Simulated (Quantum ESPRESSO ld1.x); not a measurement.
Problem. Fm4+, 96 electrons, occupied as [Rn] 5f9 6d1 (not the ground configuration). All-electron calculation, scalar-relativistic Kohn-Sham, LDA (Slater exchange, Perdew-Zunger correlation), spin-polarised, spherical densities, point nucleus; open shells are filled with parallel spins first. Program: ld1.x of Quantum ESPRESSO 7.5. Some entries of the table are withheld. Estimate them.

| orbital | occ. | eigenvalue (eV) | <r> (bohr) |
|---|---|---|---|
| 1s down | 1 | -142945 | 0.01197 |
| 1s up | 1 | -142945 | 0.01197 |
| 2s up | 1 | -27665.7 | 0.05023 |
| 2s down | 1 | -27665.6 | 0.05023 |
| 2p up | 3 | -22195.0 | 0.04812 |
| 2p down | 3 | -22194.9 | 0.04812 |
| 3s up | 1 | -7206.64 | 0.1300 |
| 3s down | 1 | -7205.85 | 0.1300 |
| 3p up | 3 | -5719.03 | 0.1364 |
| 3p down | 3 | -5718.20 | 0.1364 |
| 3d up | 5 | -4603.32 | 0.1247 |
| 3d down | 5 | -4602.63 | 0.1247 |
| 4s up | 1 | -1961.70 | 0.2791 |
| 4s down | 1 | -1961.10 | 0.2792 |
| 4p up | 3 | -1478.15 | 0.3050 |
| 4p down | 3 | -1477.60 | 0.3049 |
| 4d up | 5 | -1053.49 | 0.3151 |
| 4d down | 5 | -1052.87 | 0.3150 |
| 4f up | 7 | -623.866 | 0.3047 |
| 4f down | 7 | -623.025 | 0.3046 |
| 5s up | 1 | -494.777 | 0.5654 |
| 5s down | 1 | -492.371 | 0.5646 |
| 5p up | 3 | -339.159 | 0.6418 |
| 5p down | 3 | -336.245 | 0.6408 |
| 5d up | 5 | -192.950 | 0.7377 |
| 5d down | 5 | -189.714 | 0.7370 |
| 6s up | 1 | -111.158 | 1.206 |
| 6s down | 1 | -108.343 | 1.211 |
| 6p up | 3 | -71.9548 | 1.477 |
| 6p down | 3 | -69.7080 | 1.489 |
| 5f up | 7 | -58.2569 | 0.9961 |
| 5f down | 2 | -55.0725 | 1.004 |
| 6d up | 1 | -38.0776 | 2.027 |
| 6d down | 0 | -36.5603 | 2.059 |
| 7s up | 0 | (1) | 2.630 |
| 7s down | 0 | (2) | 2.666 |
| 7p up | 0 | -26.4895 | 3.225 |
| 7p down | 0 | -25.7042 | 3.285 |

Solution. 
(1) 7s up eigenvalue (eV): -36.1616
(2) 7s down eigenvalue (eV): -35.0695

The run behind this took 1.2 s of wall time on one thread of Intel Xeon at 2.6 GHz. The host was shared with other jobs, which can slow a run.
